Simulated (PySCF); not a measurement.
# Bh⁸⁰⁺: ionisation energy

Bh⁸⁰⁺ [Ar] 3d9 (2D) → Bh⁸¹⁺ [Ar] 3d8 (3F), as a difference of total energies. Calculation: PySCF 2.14, in an uncontracted even-tempered set (16 s from 29 bohr⁻², ratio 2.5; 13 p from 37 bohr⁻², ratio 2.5; 7 d from 37 bohr⁻², ratio 2.5; 4 f from 150 bohr⁻², ratio 2.7; 3 g from 220 bohr⁻², ratio 2.7); the spin-free X2C one-electron Hamiltonian (Gaussian nucleus). Correlated levels: outer shells: [Ne] frozen; virtual orbitals above 40 to 60 times the deepest correlated orbital energy dropped. The calculations carry no spin-orbit coupling.

```json
{"method": "UHF", "ionisation energy (eV)": "11294.2"}
{"method": "LDA", "ionisation energy (eV)": "11291.7"}
{"method": "PBE", "ionisation energy (eV)": "11290.4"}
{"method": "PBE0", "ionisation energy (eV)": "11292.0"}
{"method": "r2SCAN", "ionisation energy (eV)": "11290.3"}
{"method": "B3LYP", "ionisation energy (eV)": "11291.9"}
{"method": "PBEsol", "ionisation energy (eV)": "11290.4"}
{"method": "MP2 (outer shells)", "ionisation energy (eV)": "11296.0"}
{"method": "SCS-MP2 (outer shells)", "ionisation energy (eV)": "11295.8"}
```

Spin-orbit coupling is strong in these open shells (close to jj coupling). The scalar numbers leave it out and a first-order estimate fails, so it can dominate the gap to the real levels.

Breit and QED terms and the two-electron picture change are absent.

For comparison: 11130 ± 150 eV (theoretical estimate listed by NIST; NIST Atomic Spectra Database, ionization energies).
